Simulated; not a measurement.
Values are calculated unless marked as measured or tabulated.
Correlation energies from several functionals, in hartree. Species: P [Ne] 3s2 3p3; B2+ [He] 2s1; Yb2+ [Xe] 4f14. Code: a radial shooting solver on a logarithmic mesh with Libxc functionals. Model: non-relativistic Kohn-Sham, exchange-only B88, spin-polarised, spherical densities, point nucleus. Every spin shell is full or empty, so the densities are truly spherical. Functionals are evaluated on that one density, not self-consistently.

| functional | P | B2+ | Yb2+ |
|---|---|---|---|
| PW92 | -1.1118 | -0.18947 | -7.0453 |
| VWN5 | -1.1175 | -0.19040 | -7.0750 |
| PBE | -0.52341 | -0.055328 | -4.0930 |
| PBEsol | -0.61473 | -0.071064 | -4.5925 |
| LYP | -0.56682 | -0.067107 | -3.6912 |
| P86 | -0.59444 | -0.057585 | -4.6046 |
| PW91 | -0.57484 | -0.065100 | -4.3993 |
| AM05 | -1.0060 | -0.16574 | -6.6204 |
| OP (B88) | -0.54250 | -0.072810 | -3.6181 |
| TPSS | -0.52852 | -0.053528 | -4.0925 |
| revTPSS | -0.54348 | -0.056287 | -4.1281 |
| Tao-Mo | -0.47703 | -0.038341 | -3.9964 |

Cost: 3 timed runs behind this needed 0.11 to 0.43 s of wall time each, on one thread (processor not recorded).
